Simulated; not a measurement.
A made-up structure of C₂H₅BO, closed shell:

```
9
angstrom
B 0.2573 1.3940 0.1414
C -0.1148 -0.2827 0.1713
C 0.0901 -1.1217 -1.0616
O -0.6560 -0.9569 1.4325
H 0.7282 1.9465 -0.9797
H 0.0759 2.1477 1.2402
H -0.1604 -2.3109 -1.0832
H 0.5178 -0.6018 -2.0672
H -0.7379 -0.2142 2.2063
```

It is relaxed with PBE-D4/def2-SVP and then PBE0-D4/def2-TZVP. Atoms count as bonded within 1.22 times the sum of their covalent radii (H–H: 0.88 Å). The end point is not checked to be a true minimum.

Question: Does its bonding change? (Judge from chemistry; the calculation decides.)

Answer: The calculation gives: No: no bond forms or breaks.

Where it ends: The first stage lowers the energy by 2.01 eV in 6 steps. It ends as C₂H₅BO ([BH2][C]([CH2])[OH]):
```
9
angstrom
B 0.2297 1.2447 0.1262
C -0.1025 -0.2523 0.1529
C 0.0804 -1.0017 -0.9477
O -0.5857 -0.8542 1.2790
H 0.6501 1.7381 -0.8747
H 0.0677 1.9174 1.1074
H -0.1433 -2.0637 -0.9671
H 0.4622 -0.5377 -1.8456
H -0.6586 -0.1907 1.9695
```

Labels in which every atom is bracketed show which atoms are joined, not bond orders.

For scale, one of the runs: PBE0-D4/def2-TZVP relaxation, 154 basis functions, launched by `dft run in.yaml --threads 2 --pin off --events-out ev --progress --plain --max-ram 4352MiB`. The run took about 14 s on 2 CPU threads of an Arm Neoverse V2 (shared host).
